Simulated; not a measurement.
Reaction (ligand exchange at the In–C bond): `FC[CH2][InH][SH]` + dimethylamine → `C[N](C)[InH][SH]` + `CCF`

Computed with an electronic-structure code on PBE0-D4/def2-TZVP structures; ΔE is electronic, products minus reactants. CCSD(T)/CBS adds triple-zeta CCSD(T) − MP2 to the extrapolated MP2 energy (def2 sets, frozen cores). Elements past krypton have def2 core potentials. For In outer-core shells are correlated without core-valence functions, which leaves a few kJ/mol of doubt a bond. Each species was taken in one conformer, which may not be the lowest. Close contacts that the SMILES don't draw, and that count in the energies: In···F 2.64 Å in `FC[CH2][InH][SH]`.

```json
{"species": "`FC[CH2][InH][SH]`", "CCSD(T)/CBS(def2) energy (Eh)": "-767.11547"}
{"species": "`CNC`", "CCSD(T)/CBS(def2) energy (Eh)": "-135.00321"}
{"species": "`C[N](C)[InH][SH]`", "CCSD(T)/CBS(def2) energy (Eh)": "-723.22676"}
{"species": "`CCF`", "CCSD(T)/CBS(def2) energy (Eh)": "-178.90141"}
```

(1) Work out ΔE.

Largest T1 diagnostic among the species: 0.015.

Results:

(1) ΔE = (-723.22676) + (-178.90141) − (-767.11547) − (-135.00321) = -0.00949 Eh = -24.9 kJ/mol.

In def2-TZVPP, CCSD(T) changes the Hartree–Fock value by −3.1 kJ/mol (the triples alone add −1.4 kJ/mol) and MP2 changes it by −5.0 kJ/mol. The D4 term adds −3.3 kJ/mol with B3LYP and −1.9 kJ/mol with PBE0; it sums over pairs of atoms, weighted by their polarisabilities, and B3LYP, whose exchange is more repulsive, gets the larger term.

B3LYP here is the variant with VWN-RPA as its local correlation; programs differ in this.

Wall times of runs on species here (8 to 13 atoms): PBE0-D4/def2-TZVPP single point (4 runs), 1.6 to 4.3 s each on 2 to 4 threads, plus one NVIDIA H100 GPU for one of the runs; PBE0-D4/def2-TZVP vibrational analysis (3 runs), 30 s to 3.7 min each on 2 to 4 threads. They ran on AMD EPYC 7R13 or Arm Neoverse V1 (where recorded). Some hosts and some GPUs were shared, so the times are rough. The program was a development build.
